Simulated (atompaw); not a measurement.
**sulfur PAW (atompaw): all-electron and pseudo phase curves**

S, PAW, made with atompaw 4.2.0.5 (PBE, scalar-relativistic). Core [Ne], reference 3s2 3p4. Waves: 3s (bound): rc 1.80 bohr; 3s channel at 0.85 Ry: rc 1.60 bohr; 3p (bound): rc 1.80 bohr; 3p channel at 0.5 Ry: rc 1.80 bohr; 3d channel at 0.05 Ry: rc 1.80 bohr; 3d channel at 2.5 Ry: rc 1.80 bohr. Local part: troulliermartins scheme with l = 3 at 0 Ry, radius 1.65 bohr. Core correction: smooth core density matched at 1.30 bohr. Augmentation charge: sinc compensation charge, radius 1.80 bohr; PAW radius 1.80 bohr; waves and projectors: custom rrkj gramschmidtortho.

The phase is arctan(r·u′/u) with u = r·R(r), unwrapped; energies in Ry, scanned from -3 to 5 Ry. A pole is an energy at which the radial function vanishes at the test radius. The pseudo phase is shifted by a multiple of π to meet the all-electron one at the reference energy, and phase errors are pseudo minus all-electron; the curves can meet again beyond the range given. Levels narrower than the energy grid can be missing from the lists of poles.

**Question.** For each channel, where are the poles, and over which energies does the pseudopotential scatter like the atom?

**Answer.**

```tsv
channel	radius (bohr)	reference energy (Ry)	poles, all-electron	poles, pseudo	unbroken range about the reference energy with phases within 0.05 rad	phase error 1 Ry above the reference energy (rad)
s	1.81	-1.27	1.39	1.39	the whole range	-0.000
p	1.81	-0.52	2.58	2.57	the whole range	+0.000
d	1.81	0.05	3.67	3.68	the whole range	+0.001
```

Phases in the p channel:

| E (Ry) | all-electron | pseudo |
| --- | --- | --- |
| -3.00 | 1.141 | 1.140 |
| -2.76 | 1.109 | 1.109 |
| -2.52 | 1.070 | 1.070 |
| -2.28 | 1.022 | 1.022 |
| -2.04 | 0.961 | 0.961 |
| -1.80 | 0.882 | 0.882 |
| -1.56 | 0.774 | 0.774 |
| -1.32 | 0.626 | 0.626 |
| -1.08 | 0.417 | 0.417 |
| -0.84 | 0.135 | 0.134 |
| -0.60 | -0.204 | -0.204 |
| -0.36 | -0.535 | -0.535 |
| -0.12 | -0.802 | -0.802 |
| 0.12 | -0.996 | -0.996 |
| 0.36 | -1.135 | -1.135 |
| 0.60 | -1.236 | -1.236 |
| 0.84 | -1.312 | -1.312 |
| 1.08 | -1.371 | -1.371 |
| 1.32 | -1.419 | -1.419 |
| 1.56 | -1.458 | -1.458 |
| 1.80 | -1.490 | -1.490 |
| 2.04 | -1.519 | -1.519 |
| 2.28 | -1.544 | -1.544 |
| 2.52 | -1.566 | -1.566 |
| 2.76 | -1.586 | -1.587 |
| 3.00 | -1.605 | -1.605 |
| 3.24 | -1.623 | -1.623 |
| 3.48 | -1.639 | -1.640 |
| 3.72 | -1.656 | -1.657 |
| 3.96 | -1.672 | -1.674 |
| 4.20 | -1.688 | -1.690 |
| 4.44 | -1.704 | -1.707 |
| 4.68 | -1.721 | -1.725 |
| 4.92 | -1.738 | -1.743 |

Run time: the atompaw run behind this took 0.89 s on one thread (processor not recorded).
